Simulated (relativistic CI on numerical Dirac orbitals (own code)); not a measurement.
**One change at a time: Pa XVI**

Base calculation: Dirac-Coulomb-Breit CI, KLI orbitals optimised for each configuration, QED by a radiative potential, unscaled Slater integrals.

CI space (outside the closed core [Kr] 4d10): 4f¹⁴5s²5p⁶5d⁸, 4f¹⁴5s²5p⁶5d⁷5f, 4f¹⁴5s²5p⁵5d⁹, 4f¹⁴5s²5p⁶5d⁷6s, 4f¹⁴5s²5p⁶5d⁷6p, 4f¹⁴5s²5p⁶5d⁷5g, 4f¹⁴5s5p⁶5d⁹, 4f¹⁴5s²5p⁵5d⁸5f, 4f¹⁴5s²5p⁶5d⁶5f6s, 4f¹⁴5s²5p⁶5d⁶6s6p, 4f¹⁴5s²5p⁶5d⁷6d, 4f¹⁴5s²5p⁵5d⁸5g, 4f¹⁴5s²5p⁶5d⁷7s, 4f¹⁴5s5p⁶5d⁸5f, 4f¹⁴5s²5p⁵5d⁸6s, 4f¹⁴5s²5p⁶5d⁷6f, 4f¹⁴5s²5p⁶5d⁷7p, 4f¹⁴5s²5p⁶5d⁶5g6p, 4f¹⁴5s²5p⁶5d⁷8p, 4f¹³5s²5p⁶5d⁹, 4f¹⁴5s²5p⁶5d⁶6s², 4f¹⁴5s²5p⁶5d⁵5f6s², 4f¹⁴5s²5p⁶5d⁵6s²6p, 4f¹⁴5s²5p⁶5d⁵5g6s². Double excitations out of closed p, d and f shells are left out; levels of such configurations are missing from the list, as are those of other unlisted configurations, and high levels can miss mixing partners.

The lowest level and the first level of each name with at least 55 % of one term (blank where a level has no safe partner in the second run):

```csv
Level,Base (cm⁻¹),Shift (cm⁻¹)
4f¹⁴5s²5p⁶5d⁸ ³F4,0,0
4f¹⁴5s²5p⁶5d⁸ ³P0,49561,-26724
4f¹⁴5s²5p⁶5d⁸ ³F3,62896,-62896
4f¹⁴5s²5p⁶5d⁸ ³P1,85536,-62699
4f¹⁴5s²5p⁶5d⁸ ¹G4,88979,-58392
4f¹⁴5s²5p⁶5d⁸ ¹S0,186967,-97447
4f¹⁴5s²5p⁶5d⁷6s ⁵F5,630599,+234178
4f¹⁴5s²5p⁶5d⁷6s ⁵F4,694034,
4f¹⁴5s²5p⁶5d⁷6s ³H6,724429,
4f¹⁴5s²5p⁶5d⁷6s ³P0,727983,
4f¹⁴5s²5p⁶5d⁷6s ¹H5,731694,
4f¹⁴5s²5p⁶5d⁷6s ³F2,746215,
4f¹⁴5s²5p⁵5d⁹ ³F°4,814591,-85368
4f¹⁴5s²5p⁶5d⁷5f ⁵G°6,834840,-16055
```

At this charge energies of transitions that change n are usually good to better than 1 %, and those within a shell (Δn = 0) to a few per cent. Terms inside the open d or f shell come out 10 to 20 % too wide with unscaled integrals. Levels and lines within the n = 5 or 6 shells can be off by up to 10 % or somewhat more, and those that change n by about 2 %, since core polarisation is missing.

**Question.** One thing was changed in a second run, which moved the levels as shown. Which?
A. configuration mixing switched off
B. Breit term removed
C. non-relativistic limit
D. valence Slater integrals scaled by 0.9
E. QED terms removed

**Answer.** C. Non-relativistic limit. Without relativity the fine structure collapses and s electrons lose their extra binding.

LS names give the leading component of a level, which can be under half, so a name can repeat, a term be missing and a line seem to break the LS rules.

Cost: of two timed runs behind this, the shorter needed 7.9 s of wall time and the longer 12 s, on one thread of Arm Neoverse V1. The hosts were shared, so the times are rough.
